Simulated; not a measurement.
AlMe2(NMe2) (C₄H₁₂AlN). The state is a singlet with charge 0. Geometry PBE-D4/def2-SVP, basis def2-TZVP.

```xyz
18

Al    0.544   -0.344   -0.588
C    -0.020   -0.305   -2.477
H    -0.266    0.724   -2.818
H    -0.930   -0.921   -2.650
H     0.771   -0.696   -3.151
C     2.245   -1.092    0.069
H     2.801   -1.617   -0.736
H     2.092   -1.820    0.894
H     2.917   -0.300    0.466
N    -0.585    0.366    0.634
C    -1.876    0.936    0.301
C    -0.299    0.429    2.054
H    -2.716    0.408    0.819
H    -2.069    0.875   -0.790
H    -1.951    2.012    0.595
H     0.693   -0.013    2.280
H    -0.291    1.480    2.436
H    -1.058   -0.122    2.663
```

```
run  HOMO (eV)  LUMO (eV)
  A      -4.83      -0.61
  B      -5.55      -0.13
  C      -4.88      -0.72
  D      -5.09      -0.39
  E      -6.10       0.05
```

**Question.** The runs used PBE, PBE0, r2SCAN, r2SCANh, revPBE. Estimate which is which.

**Answer.** A revPBE (0 % exact exchange); B r2SCANh (10 % exact exchange); C PBE (0 % exact exchange); D r2SCAN (0 % exact exchange); E PBE0 (25 % exact exchange). Exact exchange lowers occupied and raises empty levels; among semilocal functionals meta-GGAs tend to open the gap a little, and such runs are hard to tell apart. The gap grows from 4.16 eV (PBE) to 6.15 eV (PBE0).

Run times: 5 timed runs behind this (inputs of 18 atoms) needed 4.1 to 9 s of wall time each (median 6 s), on 2 threads of AMD EPYC 7R13. Of these: PBE-D4/def2-TZVP single point, 4.1 s. Launch command: `dft run in.yaml --threads 2 --pin off --events-out ev --progress --plain --max-ram 32768MiB --backend cpu`. The hosts were shared with other jobs. The program was a development build.
